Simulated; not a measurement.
All-electron atom: Si II in [Ne] 3s2 3p1.

All-electron calculation, Dirac Kohn-Sham, PBE, spin-unpolarised, spherical densities, point nucleus; open shells fill j = l - 1/2 first. Program: a radial shooting solver on a logarithmic mesh with Libxc functionals.

Energy parts (Ry):
part                       energy
total                  -579.10757
kinetic                 580.83894
electron-nucleus      -1374.27425
Hartree                 255.16884
exchange-correlation    -40.84110

Orbitals (lengths in bohr, moments of r in powers of bohr; r(max) is where P^2 peaks):
[
 {"orbital": "1s1/2", "occ.": "2", "eigenvalue (Ry)": "-131.9646", "r(max)": "0.07261", "<r>": "0.1113"},
 {"orbital": "2s1/2", "occ.": "2", "eigenvalue (Ry)": "-10.94932", "r(max)": "0.4544", "<r>": "0.5677"},
 {"orbital": "2p1/2", "occ.": "2", "eigenvalue (Ry)": "-7.75255", "r(max)": "0.3867", "<r>": "0.5357"},
 {"orbital": "2p3/2", "occ.": "4", "eigenvalue (Ry)": "-7.70492", "r(max)": "0.3883", "<r>": "0.5379"},
 {"orbital": "3s1/2", "occ.": "2", "eigenvalue (Ry)": "-1.39837", "r(max)": "1.749", "<r>": "2.057"},
 {"orbital": "3p1/2", "occ.": "1", "eigenvalue (Ry)": "-0.85818", "r(max)": "2.022", "<r>": "2.454"},
 {"orbital": "3p3/2", "occ.": "0", "eigenvalue (Ry)": "-0.85516", "r(max)": "2.027", "<r>": "2.461"},
 {"orbital": "3d3/2", "occ.": "0", "eigenvalue (Ry)": "-0.26563", "r(max)": "3.320", "<r>": "4.251"},
 {"orbital": "3d5/2", "occ.": "0", "eigenvalue (Ry)": "-0.26559", "r(max)": "3.321", "<r>": "4.252"}
]

The highest occupied level is 3p1/2 at -11.676 eV. The density falls to 0.001 e/bohr^3 at r = 3.93 bohr. Summed over all electrons, <r^2> = 19.82 bohr^2, which gives a Langevin (diamagnetic) susceptibility term of -15.7 x 10^-6 cm^3/mol. For comparison, the ionisation energy in NIST's Atomic Spectra Database is 16.346 eV (measured). In exact Kohn-Sham theory the highest level is minus the ionisation energy, but local and semilocal functionals leave it too shallow, through self-interaction and a potential that decays too fast; potentials with the right tail come closer.

Beside tabulated values, note that spin-unpolarised runs miss the spin-polarisation part of the exchange energy of open shells.

Run time: the run behind this took 0.08 s of wall time on one thread (processor not recorded).
